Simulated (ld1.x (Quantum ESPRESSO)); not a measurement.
PBE ultrasoft dataset for curium, scalar-relativistic all-electron reference.

ld1.x (Quantum ESPRESSO) 7.5 input, shortened:

```
&input
   title='Cm', zed=96., rel=1, dft='PBE', iswitch=3,
   config='[Rn] 5f7 6d1 7s2 7p0'
 /
 &inputp
   pseudotype=3, tm=.true., lloc=-1, rcloc=2.45,
   nlcc=.true., rcore=1.15,
   which_augfun='PSQ', rmatch_augfun=1.40
 /
8
6S  1  0   2.00   0.00  1.90  2.30  0.0
7S  2  0   2.00   0.00  1.90  2.30  0.0
6P  2  1   6.00   0.00  2.30  2.80  0.0
7P  3  1   0.00   0.00  2.30  2.80  0.0
6D  3  2   1.00   0.00  3.35  3.65  0.0
6D  3  2   0.00   1.60  3.35  3.65  0.0
5F  4  3   7.00   0.00  1.30  1.50  0.0
5F  4  3   0.00   0.90  1.30  1.50  0.0
 &test
   configts(1)='5f7 6s2 6p6 6d1 7s2 7p0'
 /
```

All-electron outer shells of the reference configuration (PBE, scalar-relativistic, ld1.x):

```json
{"shell": "5p", "level (eV)": "-247.49", "outermost node (bohr)": "0.38", "outermost maximum (bohr)": "0.65"}
{"shell": "5d", "level (eV)": "-121.04", "outermost node (bohr)": "0.40", "outermost maximum (bohr)": "0.73"}
{"shell": "6s", "level (eV)": "-56.05", "outermost node (bohr)": "0.72", "outermost maximum (bohr)": "1.23"}
{"shell": "6p", "level (eV)": "-25.95", "outermost node (bohr)": "0.82", "outermost maximum (bohr)": "1.49"}
{"shell": "5f", "level (eV)": "-6.80", "outermost node (bohr)": "0.40", "outermost maximum (bohr)": "0.91"}
{"shell": "7s", "level (eV)": "-4.53", "outermost node (bohr)": "1.60", "outermost maximum (bohr)": "3.23"}
{"shell": "6d", "level (eV)": "-2.01", "outermost node (bohr)": "0.98", "outermost maximum (bohr)": "2.25"}
{"shell": "7p", "level (eV)": "-1.11", "outermost node (bohr)": "2.06", "outermost maximum (bohr)": "4.82"}
```

Q: Is the overlap operator S = 1 + Σ q|β⟩⟨β| positive definite (Bessel basis up to 400 Ry)?

A: No: its lowest eigenvalue is -0.208, in the p channel, so the generalised eigenproblem breaks down once the basis is large enough.

Its largest configuration-test error is -51 meV (5f7 6s2 6p6 6d0 7s0 7p0). Test run stopped at test 6 of 7 (negative rho).

The ghost test of this file was not conclusive. Its overlap operator is not positive definite in a basis up to 400 Ry (lowest eigenvalue p -0.21), so the file is unfit for use: the generalised eigenproblem breaks down once the basis is large enough, and its test numbers describe a broken file.

Time and hardware: the calculation behind this took 2.9 s of wall time on one thread (processor not recorded).
